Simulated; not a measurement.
`CC(N)[SiH2]N` + `[NH2][GaH][CH2]F` → `C[NH][GaH][CH2]F` + `NC[SiH2]N`  (substitution at a C–C bond)

Isolated molecules relaxed with PBE0-D4/def2-TZVP; ΔE leaves out vibrations. CBS: MP2 limit from def2 TZ/QZ plus the TZ coupled-cluster correction, frozen cores. Functionals use def2-TZVPP. B3LYP here is the variant with VWN-RPA as its local correlation; programs differ in this. For Ga outer-core shells are correlated without core-valence functions, which leaves a few kJ/mol of doubt a bond. Scalar relativity is left out up to krypton. One conformer a species, not always the lowest.

`CC(N)[SiH2]N`:

Cartesian coordinates in Å:
```
C -1.370 -0.701 -1.154
C -0.376 0.278 -0.554
N -1.021 1.063 0.499
Si 1.058 -0.622 0.280
N 1.874 0.451 1.358
H -1.780 -1.359 -0.383
H -2.207 -0.173 -1.623
H -0.903 -1.322 -1.924
H 0.026 0.905 -1.369
H -1.854 1.523 0.147
H -0.393 1.785 0.829
H 2.066 -1.062 -0.727
H 0.494 -1.823 0.965
H 2.880 0.461 1.369
H 1.507 0.595 2.286
```

`[NH2][GaH][CH2]F`:

```xyz
9

N    -0.533    1.101   -1.337
Ga   -0.660   -0.332   -0.228
C     0.811   -0.555    1.092
F     0.610   -1.681    1.887
H     0.214    1.774   -1.328
H    -1.215    1.315   -2.045
H    -1.894   -1.270   -0.391
H     0.887    0.314    1.755
H     1.780   -0.665    0.594
```

`C[NH][GaH][CH2]F`:

Z-matrix (Å, degrees):
```
C
N 1 1.446
H 1 1.097 2 112.0
H 1 1.090 2 110.0 3 119.5
H 1 1.097 2 112.0 3 -121.0
Ga 2 1.811 1 129.4 3 -119.5
H 2 1.008 1 112.9 3 60.4
C 6 1.990 2 120.0 1 -0.1
H 6 1.565 2 116.9 1 -180.0
F 8 1.395 6 113.1 2 0.2
H 8 1.096 6 110.7 2 121.1
H 8 1.096 6 110.7 2 -120.7
```

`NC[SiH2]N`:

Z-matrix (Å, degrees):
```
C
Si 1 1.879
N 1 1.465 2 108.4
H 1 1.101 2 111.2 3 -127.1
H 1 1.095 2 106.9 3 116.8
N 2 1.717 1 106.2 3 -58.5
H 2 1.500 1 107.4 3 65.2
H 2 1.489 1 112.0 3 -177.9
H 3 1.012 1 111.3 2 174.2
H 3 1.013 1 110.5 2 -67.3
H 6 1.007 2 121.3 1 -179.0
H 6 1.010 2 115.6 1 41.2
```

```tsv
level	ΔE (kJ/mol)
B3LYP-D4	36.6
PBE	36.2
B3LYP	34.9
MP2/def2-TZVPP	44.6
CCSD(T)/def2-TZVPP	40.9
MP2/def2-QZVPP	46.2
MP2/CBS(def2)	47.2
CCSD/CBS(def2)	43.3
```

**Question.** What does CCSD(T)/CBS give? (Best estimate.)

**Answer.** The calculation gave: +43.6 kJ/mol. The listed levels differ from it by -7.0, -7.4, -8.7, 1.0, -2.7, 2.6, 3.6, -0.3 kJ/mol.

Largest T1 diagnostic among the species: 0.014.

In def2-TZVPP, CCSD(T) changes the Hartree–Fock value by +3.6 kJ/mol (the triples alone add +0.2 kJ/mol) and MP2 changes it by +7.2 kJ/mol.

CCSD(T)/CBS has its own doubt, a few kJ/mol and more with outer-core shells, so smaller differences from it don't rank the levels.

Wall-clock times of runs on species here (9 to 15 atoms): PBE0-D4/def2-TZVPP single point (4 runs), 1.7 to 3.3 s each; B3LYP-D4/def2-TZVPP single point (4 runs), 2.5 to 5.5 s each; MP2/def2-QZVPP single point (4 runs), 11 to 31 s each; PBE0-D4/def2-TZVP relaxation (4 runs), 22 to 36 s each; CCSD(T)/def2-TZVPP single point (4 runs), 69 s to 12 min each; PBE0-D4/def2-TZVP vibrational analysis, 5.5 min. They ran on 4 threads of Arm Neoverse V2 (where recorded). Some hosts were shared, and the program was a development build.
